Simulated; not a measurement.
Problem. Coherent X-ray form factor from a spherical all-electron density. Method: non-relativistic Kohn-Sham, r2SCAN, spin-polarised, spherical densities, point nucleus; meta-GGA in the generalised Kohn-Sham scheme; computed with a radial shooting solver on a logarithmic mesh with Libxc functionals.

| sin(theta)/lambda (1/angstrom) | f0 (electrons) |
|---|---|
| 0.05 | 105.339 |
| 0.1 | 101.315 |
| 0.15 | 96.388 |
| 0.2 | 91.261 |
| 0.25 | 86.179 |
| 0.3 | 81.282 |
| 0.4 | 72.383 |
| 0.5 | 64.813 |
| 0.6 | 58.399 |
| 0.8 | 48.227 |
| 1 | 40.865 |
| 1.25 | 34.442 |
| 1.5 | 29.594 |
| 2 | 21.612 |

The species is in the configuration that NIST lists as its ground one. Which atom or ion scatters so?

Solution. Neutral bohrium, [Rn] 5f14 6d5 7s2. Extrapolating in s^2 from the first two rows gives f0(0) = 106.7, near the electron count 107; among species with that count, the fall with angle is slower the higher Z, and the table is that of Z = 107; from so few rows the species is fixed only to a neighbour or two.

The run behind this took 0.33 s of wall time on one thread (processor not recorded).
